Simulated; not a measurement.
Geometry (Å), basis def2-TZVPD:
```xyz
2

Ag     0.00000     0.00000    -0.34334
F      0.00000     0.00000     1.79302
```

Output of a run of the program:

```
WARN dft: RAYON_NUM_THREADS=1 ignored (pool sized by the plan → 1); use --threads N
Functional definition: CAM-B3LYP
integrals: 0.02 GiB planned
555 factors; their error is unknown
integrals: 0.05 GiB planned
132 factors; integrals over basis functions are off by at most 7.2e-5 eV
mean field: 0.28 GiB planned
mean field evaluation 1: about -6716.1899 eV, gradient 2.0e1 eV
mean field evaluation 2: about -6715.8485 eV, gradient 2.6e1 eV
mean field evaluation 4: about -6717.5324 eV, gradient 1.8e0 eV
mean field evaluation 8: about -6717.5763 eV, gradient 1.1e-1 eV
mean field evaluation 16: about -6717.6035 eV, gradient 4.0e-5 eV
mean field -6717.60353846 eV, -246.8673766833 hartree, gradient 4.0e-5 eV, S^2 0.752063; 0 other end points of the search recorded, 0 dependent functions left out
the calculation of the forces begins
reference -6717.60362114 eV, -246.8673797215 hartree; 15, 14 occupied and 65, 66 virtual orbitals, 555 factors
Total energy: -6717.60362114 eV, -246.8673797215 hartree
Atom 0 at    -0.000000    -0.000000    -0.343345 Å, force    -0.000000     0.000000     0.021654 eV/Å
Atom 1 at     0.000000     0.000000     1.793022 Å, force     0.000000    -0.000000    -0.021654 eV/Å
Dipole moment:    -0.000000    -0.000000    -0.556106 e Å
```

**Question.** Write an input that produces this run.

**Answer.** This is not unique; one that fits is 
Input:
```yaml
crystal:
  periodic: [false, false, false]
  atoms:
    - {symbol: Ag, position_ang: [-0.00000000, -0.00000000, -0.34334467]}
    - {symbol: F, position_ang: [0.00000000, 0.00000000, 1.79302218]}
basis:
  gaussian:
    orbitals: def2-TZVPD
hamiltonian:
  xc: {name: CAM-B3LYP}
total_charge: -1
magnetization: {spin_polarized: true, initial_magnetization: 1}
output: {forces: true}
```
